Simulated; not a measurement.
The numbers below are computed, except where a source is named.
Fr3+, 84 electrons, occupied as [Hg] 6p4. Code: a radial shooting solver on a logarithmic mesh with Libxc functionals. Model: Dirac Kohn-Sham, PBE, spin-unpolarised, spherical densities, finite nucleus; open shells fill j = l - 1/2 first; Fermi nuclear charge, rms radius 5.6951 fm.

Unscreened Slater integrals over Kohn-Sham orbitals (cm^-1). Large and small components are both included.

integral          value
F0(6p3/2,6p3/2)   92176
F2(6p3/2,6p3/2)   50761
F0(6p3/2,6p1/2)   96669
G2(6p3/2,6p1/2)   51104
F0(6p3/2,6s1/2)  101150
G1(6p3/2,6s1/2)   61168
F0(6p3/2,5d5/2)  112300
F2(6p3/2,5d5/2)   37025
G1(6p3/2,5d5/2)   11771
G3(6p3/2,5d5/2)   10981
F0(6p1/2,6p1/2)  102250
F0(6p1/2,6s1/2)  107960
G1(6p1/2,6s1/2)   73797
F0(6p1/2,5d5/2)  122740
G3(6p1/2,5d5/2)   16221
F0(6s1/2,6s1/2)  115120
F0(6s1/2,5d5/2)  135040
G2(6s1/2,5d5/2)   26372
F0(5d5/2,5d5/2)  189070
F2(5d5/2,5d5/2)  100030
F4(5d5/2,5d5/2)   67672

Run time: the run behind this needed 0.19 s on one thread (processor not recorded).
